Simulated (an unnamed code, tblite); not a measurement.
Spin states of trans-Cr(H2O)2(hfac)2 (C10H6CrF12O6), formally d⁴, each relaxed with PBE-D4/def2-SVP in the unnamed code. Electronic energies in the gas phase.

The xTB rows come from tblite. Correlated methods freeze 33 core orbitals; core or outer-core shells of Cr are correlated, in sets that lack core-valence functions. The rows differ in basis, and correlated rows in double-zeta sets carry the largest basis error. Single mean-field runs in def2-TZVP are fitted with def2-universal-jkfit. The name describes the quintet; other states may take another shape.

Triplet geometry:

```xyz
35

Cr   -0.005    0.007    0.003
O    -1.257    1.562    0.566
H    -2.117    1.187    0.846
H    -1.444    2.112   -0.222
O     1.247   -1.548   -0.562
H     1.432   -2.102    0.223
H     2.108   -1.173   -0.839
O    -0.323    0.472   -1.832
C    -1.255    0.001   -2.591
C    -1.243    0.591   -4.001
F    -0.047    0.401   -4.594
F    -1.467    1.927   -3.950
F    -2.193    0.044   -4.792
C    -2.235   -0.935   -2.223
C    -2.303   -1.461   -0.922
C    -3.408   -2.446   -0.546
F    -4.194   -1.920    0.426
F    -2.887   -3.596   -0.069
F    -4.201   -2.751   -1.597
O    -1.512   -1.179    0.058
H    -2.973   -1.256   -2.967
O     0.313   -0.457    1.837
C     1.250    0.006    2.594
C     1.233   -0.579    4.006
F     1.417   -1.921    3.959
F     0.047   -0.351    4.607
F     2.205   -0.058    4.787
C     2.240    0.931    2.222
C     2.306    1.457    0.921
C     3.426    2.424    0.538
F     2.922    3.576    0.049
F     4.206    1.877   -0.427
F     4.222    2.727    1.587
O     1.507    1.187   -0.055
H     2.983    1.243    2.963
```

Quintet geometry:

```xyz
35

Cr    0.066   -0.039    0.137
O    -0.999    2.150    0.217
H    -1.567    2.251    1.005
H    -1.631    1.929   -0.498
O     0.791   -2.035   -1.039
H     1.699   -2.290   -0.784
H     0.912   -1.572   -1.894
O    -1.624   -0.374   -0.882
C    -2.552   -1.181   -0.536
C    -3.681   -1.287   -1.574
F    -3.196   -1.716   -2.755
F    -4.233   -0.067   -1.769
F    -4.663   -2.131   -1.191
C    -2.641   -1.913    0.658
C    -1.661   -1.816    1.670
C    -1.905   -2.633    2.956
F    -0.946   -2.425    3.864
F    -1.944   -3.955    2.666
F    -3.097   -2.302    3.508
O    -0.595   -1.125    1.647
H    -3.511   -2.561    0.819
O     1.569    0.615    1.227
C     2.499    1.397    0.843
C     3.484    1.776    1.964
F     4.103    0.670    2.427
F     2.825    2.348    2.990
F     4.433    2.640    1.543
C     2.704    1.911   -0.454
C     1.883    1.546   -1.534
C     2.196    2.092   -2.938
F     1.126    2.742   -3.438
F     2.486    1.065   -3.771
F     3.245    2.941   -2.944
O     0.882    0.755   -1.513
H     3.543    2.593   -0.628
```

Run but left out: HF/STO-3G, HF/def2-SVP, HF/def2-TZVP, r2SCAN-D4/def2-TZVP, B97M-V/def2-TZVP, PBE0-D4/def2-TZVP, MP2/def2-SVP (triplet: ⟨S²⟩ 2.45 to 3.52, where a pure state has 2.00).

The singlet was relaxed too but is left out (at the level of its geometry, an occupied level 0.38 eV above an empty one).

(1) Estimate which spin state lies lowest at each of these levels, and by how much: GFN1-xTB; GFN2-xTB; LDA (SPW92)/def2-TZVP; PBE-D4/def2-TZVP; RPA@PBE/def2-SVP.

Results:

(1) 
| level | quintet − triplet (kcal/mol) | lowest of these | remarks |
| --- | --- | --- | --- |
| GFN1-xTB | 34.6 | triplet | – |
| GFN2-xTB | 33.7 | triplet | – |
| LDA (SPW92)/def2-TZVP | 25.2 | triplet | spin-contaminated (⟨S²⟩ 2.17) (triplet) |
| PBE-D4/def2-TZVP | 12.5 | triplet | spin-contaminated (⟨S²⟩ 2.22) (triplet) |
| RPA@PBE/def2-SVP | -0.9 | quintet | spin-contaminated (⟨S²⟩ 2.20) (triplet) |

The xTB methods have no term that favours high spin, so they put low spin too low.

Time and hardware (inputs of 35 atoms, on AMD EPYC 7R13): PBE-D4/def2-TZVP single point in the unnamed code (2 runs), 13 to 17 s each on one NVIDIA H100 GPU, with 2 threads; PBE-D4/def2-SVP relaxation in the unnamed code (2 runs), 2.2 to 2.5 min each on one NVIDIA H100 GPU, with 2 threads. The times give a sense of scale, and aren't a controlled comparison. The hosts and some GPUs were shared, and the unnamed code was a development build.
